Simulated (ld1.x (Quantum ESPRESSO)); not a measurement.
## An odd input for ld1.x (Quantum ESPRESSO) 7.5 (nobelium (No))

Command:

```bash
ld1.x < No.in > No.out
```

Input:

```
&input
   title='No', zed=102., rel=1, dft='noxc', iswitch=3,
   config='[Rn] 5f14 7s2 7p0',
   nld=4, rlderiv=2.00, eminld=-13.0, emaxld=5.0, deld=0.04
 /
 &inputp
   pseudotype=2, tm=.true., lloc=1,
   nlcc=.true., rcore=0.95,
   file_pseudopw='No.UPF', file_wfcaegen='ae.wfc', file_wfcncgen='nc.wfc', file_beta='beta', file_chi='chi'
 /
4
6S  1  0   2.00   0.00  1.85  1.85  0.0
5D  3  2  10.00   0.00  1.10  1.10  0.0
5F  4  3  14.00   0.00  1.15  1.15  0.0
6P  2  1   6.00   0.00  1.50  1.50  0.0
 &test
   configts(1)='5d10 5f14 6s2 6p6 7s2 7p0'
 /
```

Output:

```
Program LD1 v.7.5

 %%%%%%%%%%%%%%%%%%%%%%%%%%%%%%%%%%%%%%%%%%%%%%%%%%%%%%%%%%%%%%%%%%%%%%%%%%%%%%
     Error in routine set_dft_from_name (1):
     NOXC: unrecognized dft
 %%%%%%%%%%%%%%%%%%%%%%%%%%%%%%%%%%%%%%%%%%%%%%%%%%%%%%%%%%%%%%%%%%%%%%%%%%%%%%

     stopping ...
```

Task: This input was made by a single change from one that runs to its end. What was changed?

Result: The change: functional typed as noxc. The program refuses the input: "set_dft_from_name: NOXC: unrecognized dft".
